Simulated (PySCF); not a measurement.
Isomers of C5H9FO2Si.

All values: PBE0/pcSseg-1 (PySCF) at GFN2-xTB geometries, gas phase, one conformer each.

(1) Rank by LUMO energy, highest first.
A. `[CH2:1]=[C:2]1[C@@H:3]([CH2:4][OH:5])[C@@H:6]1[O:7][SiH2:8][F:9]` with C2–C3–C4–O5 155°, C3–C4–O5–H -52°, C3–C6–O7–Si8 -53°, C6–O7–Si8–F9 63°
B. `[F:1][C@H:2]1[CH:3]=[C:4]([O:5][SiH3:6])[CH2:7][O:8][CH2:9]1` with C3–C4–O5–Si6 164°, F1–C2–C3–C4 138°, C3–C4–C7–O8 12°, C4–C7–O8–C9 -45°, C7–O8–C9–C2 65°
C. `[O:1]=[CH:2]/[CH:3]=[C:4](\[CH2:5][CH2:6][F:7])[SiH2:8][OH:9]` with O1–C2–C3–C4 171°, C3–C4–C5–C6 -82°, C4–C5–C6–F7 -67°, C3–C4–Si8–O9 101°, C4–Si8–O9–H 41°
D. `[CH3:1]/[C:2](=[CH:3]/[CH:4]=[O:5])[O:6][SiH2:7][CH2:8][F:9]` with C2–C3–C4–O5 180°, C1–C2–O6–Si7 -3°, C2–O6–Si7–C8 178°, O6–Si7–C8–F9 179°
E. `[CH2:1]=[C:2]1[C@@H:3]([O:4][CH3:5])[C@@H:6]1[O:7][SiH2:8][F:9]` with C2–C3–O4–C5 152°, C3–C6–O7–Si8 -49°, C6–O7–Si8–F9 63°

(2) Rank by dipole moment, lowest first.
A. `[CH2:1]=[C:2]1[C@@H:3]([O:4][CH3:5])[C@@H:6]1[O:7][SiH2:8][F:9]` with C2–C3–O4–C5 152°, C3–C6–O7–Si8 -49°, C6–O7–Si8–F9 63°
B. `[CH3:1][C:2](=[O:3])[CH2:4][SiH2:5][O:6]/[CH:7]=[CH:8]/[F:9]` with C1–C2–C4–Si5 -100°, C2–C4–Si5–O6 173°, C4–Si5–O6–C7 -179°, Si5–O6–C7–C8 0°
C. `[O:1]=[C:2]1[CH2:3][O:4][C@@H:5]([CH2:6][CH2:7][F:8])[SiH2:9]1` with O4–C5–C6–C7 -179°, C5–C6–C7–F8 -62°, O1–C2–C3–O4 165°, C2–C3–O4–C5 43°, C3–O4–C5–C6 -170°, O4–C5–Si9–C2 29°
D. `[CH3:1][O:2][Si@H:3]1[CH2:4][C:5]([CH2:6][OH:7])=[C:8]1[F:9]` with C1–O2–Si3–C4 -174°, C4–C5–C6–O7 -158°, C5–C6–O7–H -42°
E. `[CH3:1]/[C:2](=[CH:3]/[CH:4]=[O:5])[O:6][SiH2:7][CH2:8][F:9]` with C2–C3–C4–O5 180°, C1–C2–O6–Si7 -3°, C2–O6–Si7–C8 178°, O6–Si7–C8–F9 179°
F. `[CH2:1]=[C:2]1[C@@H:3]([CH2:4][OH:5])[C@@H:6]1[O:7][SiH2:8][F:9]` with C2–C3–C4–O5 155°, C3–C4–O5–H -52°, C3–C6–O7–Si8 -53°, C6–O7–Si8–F9 63°

(3) Rank by HOMO energy, lowest first.
A. `[CH2:1]=[C:2]([CH3:3])[SiH2:4][C@H:5]([F:6])[C:7](=[O:8])[OH:9]` with C1–C2–Si4–C5 -17°, C2–Si4–C5–F6 -163°, Si4–C5–C7–O8 -87°, C5–C7–O9–H -179°
B. `[F:1][C@H:2]1[CH:3]=[C:4]([O:5][SiH3:6])[CH2:7][O:8][CH2:9]1` with C3–C4–O5–Si6 164°, F1–C2–C3–C4 138°, C3–C4–C7–O8 12°, C4–C7–O8–C9 -45°, C7–O8–C9–C2 65°
C. `[CH3:1][C:2](=[O:3])[CH2:4][SiH2:5][O:6]/[CH:7]=[CH:8]/[F:9]` with C1–C2–C4–Si5 -100°, C2–C4–Si5–O6 173°, C4–Si5–O6–C7 -179°, Si5–O6–C7–C8 0°
D. `[CH2:1]=[C:2]1[C@@H:3]([O:4][CH3:5])[C@@H:6]1[O:7][SiH2:8][F:9]` with C2–C3–O4–C5 152°, C3–C6–O7–Si8 -49°, C6–O7–Si8–F9 63°
E. `[O:1]=[CH:2]/[CH:3]=[C:4](\[CH2:5][CH2:6][F:7])[SiH2:8][OH:9]` with O1–C2–C3–C4 171°, C3–C4–C5–C6 -82°, C4–C5–C6–F7 -67°, C3–C4–Si8–O9 101°, C4–Si8–O9–H 41°
F. `[O:1]=[C:2]1[CH2:3][O:4][C@@H:5]([CH2:6][CH2:7][F:8])[SiH2:9]1` with O4–C5–C6–C7 -179°, C5–C6–C7–F8 -62°, O1–C2–C3–O4 165°, C2–C3–O4–C5 43°, C3–O4–C5–C6 -170°, O4–C5–Si9–C2 29°

## Answers

(1) B (-0.03 eV), A (-0.55 eV), E (-0.70 eV), D (-1.38 eV), C (-2.34 eV).

(2) A (0.96 D), B (2.31 D), F (2.68 D), D (3.32 D), C (3.55 D), E (4.29 D).

(3) A (-7.71 eV), E (-7.52 eV), D (-7.20 eV), C (-7.01 eV), B (-6.88 eV), F (-6.41 eV).

All values together:

```tsv
SMILES	μ (D)	HOMO (eV)	LUMO (eV)	lowest IAO charge (e)	highest IAO charge (e)	lowest Hirshfeld charge (e)	highest Hirshfeld charge (e)
O=C1CO[C@@H](CCF)[SiH2]1	3.55	-6.41	-1.27	-0.395 (O)	+0.654 (Si)	-0.229 (O)	+0.307 (Si)
O=C/C=C(\CCF)[SiH2]O	3.74	-7.52	-2.34	-0.791 (O)	+1.021 (Si)	-0.308 (O)	+0.398 (Si)
C=C(C)[SiH2][C@H](F)C(=O)O	1.43	-7.71	-0.55	-0.475 (O)	+0.753 (Si)	-0.259 (O)	+0.334 (Si)
C=C1[C@@H](CO)[C@@H]1O[SiH2]F	2.68	-7.70	-0.55	-0.618 (O)	+1.272 (Si)	-0.232 (O)	+0.470 (Si)
F[C@H]1C=C(O[SiH3])COC1	2.34	-6.88	-0.03	-0.580 (O)	+0.868 (Si)	-0.188 (O)	+0.398 (Si)
CO[Si@H]1CC(CO)=C1F	3.32	-7.15	-0.09	-0.624 (O)	+1.121 (Si)	-0.237 (O)	+0.420 (Si)
CC(=O)C[SiH2]O/C=C/F	2.31	-7.01	-0.56	-0.602 (C)	+1.017 (Si)	-0.246 (O)	+0.417 (Si)
C/C(=C/C=O)O[SiH2]CF	4.29	-7.05	-1.38	-0.576 (O)	+1.003 (Si)	-0.251 (O)	+0.420 (Si)
C=C1[C@@H](OC)[C@@H]1O[SiH2]F	0.96	-7.20	-0.70	-0.617 (O)	+1.268 (Si)	-0.216 (O)	+0.468 (Si)
```

Conformers: `[O:1]=[C:2]1[CH2:3][O:4][C@@H:5]([CH2:6][CH2:7][F:8])[SiH2:9]1` with O4–C5–C6–C7 -179°, C5–C6–C7–F8 -62°, O1–C2–C3–O4 165°, C2–C3–O4–C5 43°, C3–O4–C5–C6 -170°, O4–C5–Si9–C2 29°; `[O:1]=[CH:2]/[CH:3]=[C:4](\[CH2:5][CH2:6][F:7])[SiH2:8][OH:9]` with O1–C2–C3–C4 171°, C3–C4–C5–C6 -82°, C4–C5–C6–F7 -67°, C3–C4–Si8–O9 101°, C4–Si8–O9–H 41°; `[CH2:1]=[C:2]([CH3:3])[SiH2:4][C@H:5]([F:6])[C:7](=[O:8])[OH:9]` with C1–C2–Si4–C5 -17°, C2–Si4–C5–F6 -163°, Si4–C5–C7–O8 -87°, C5–C7–O9–H -179°; `[CH2:1]=[C:2]1[C@@H:3]([CH2:4][OH:5])[C@@H:6]1[O:7][SiH2:8][F:9]` with C2–C3–C4–O5 155°, C3–C4–O5–H -52°, C3–C6–O7–Si8 -53°, C6–O7–Si8–F9 63°; `[F:1][C@H:2]1[CH:3]=[C:4]([O:5][SiH3:6])[CH2:7][O:8][CH2:9]1` with C3–C4–O5–Si6 164°, F1–C2–C3–C4 138°, C3–C4–C7–O8 12°, C4–C7–O8–C9 -45°, C7–O8–C9–C2 65°; `[CH3:1][O:2][Si@H:3]1[CH2:4][C:5]([CH2:6][OH:7])=[C:8]1[F:9]` with C1–O2–Si3–C4 -174°, C4–C5–C6–O7 -158°, C5–C6–O7–H -42°; `[CH3:1][C:2](=[O:3])[CH2:4][SiH2:5][O:6]/[CH:7]=[CH:8]/[F:9]` with C1–C2–C4–Si5 -100°, C2–C4–Si5–O6 173°, C4–Si5–O6–C7 -179°, Si5–O6–C7–C8 0°; `[CH3:1]/[C:2](=[CH:3]/[CH:4]=[O:5])[O:6][SiH2:7][CH2:8][F:9]` with C2–C3–C4–O5 180°, C1–C2–O6–Si7 -3°, C2–O6–Si7–C8 178°, O6–Si7–C8–F9 179°; `[CH2:1]=[C:2]1[C@@H:3]([O:4][CH3:5])[C@@H:6]1[O:7][SiH2:8][F:9]` with C2–C3–O4–C5 152°, C3–C6–O7–Si8 -49°, C6–O7–Si8–F9 63°.

Cost: 9 timed runs behind this (PBE0/pcSseg-1 NMR shielding; inputs of 18 atoms) needed 34 to 79 s of wall time each (median 45 s), on one thread of various Arm Neoverse processors. The hosts were shared with other jobs, which can slow a run.
